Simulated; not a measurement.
The ruthenium ion Ru9+, configuration [Ne] 3s2 3p5 3d10 4s2 4p6 (not the ground configuration). All-electron calculation, scalar-relativistic Kohn-Sham, BLYP, spin-polarised, spherical densities, finite nucleus; open shells are filled with parallel spins first (spin-orbit coupling, left out, can overturn this in heavy ions); Fermi nuclear charge, rms radius 4.4809 fm. Program: a radial shooting solver on a logarithmic mesh with Libxc functionals.

Normalised radial functions P(r) = r R(r), r in bohr:

```
   r/bohr * 3d up, o 4s down (the largest magnitude, 1.61, reaches the edge; | marks zero, & curves that meet)
  0.00189                             *o
 0.002753                             * o
 0.004009                             * o
 0.005839                             *  o
 0.008573                             *   o
  0.01249                             *   o
  0.01819                             *    o
  0.02649                             *   o
  0.03858                             |&
  0.05664                          o  |  *
  0.08249                      o      |      *
   0.1201                      o      |            *
    0.175                             |o                   *
   0.2548                             |         o                *
   0.3741                             |        o                *
   0.5449                      o      |                *
   0.7936         o                   |      *
    1.156             o               |*
    1.684                        o    *
    2.472                            o*
```

3d up: eigenvalue -456.97 eV, 0 radial nodes, <r> = 0.376 bohr, 90 % of the charge inside 0.595 bohr. 4s down: eigenvalue -228.76 eV, 3 radial nodes at r = 0.0422, 0.169, 0.474 bohr, <r> = 0.938 bohr, 90 % of the charge inside 1.34 bohr.

Timing: the calculation behind this took 0.16 s of wall time on one thread (processor not recorded).
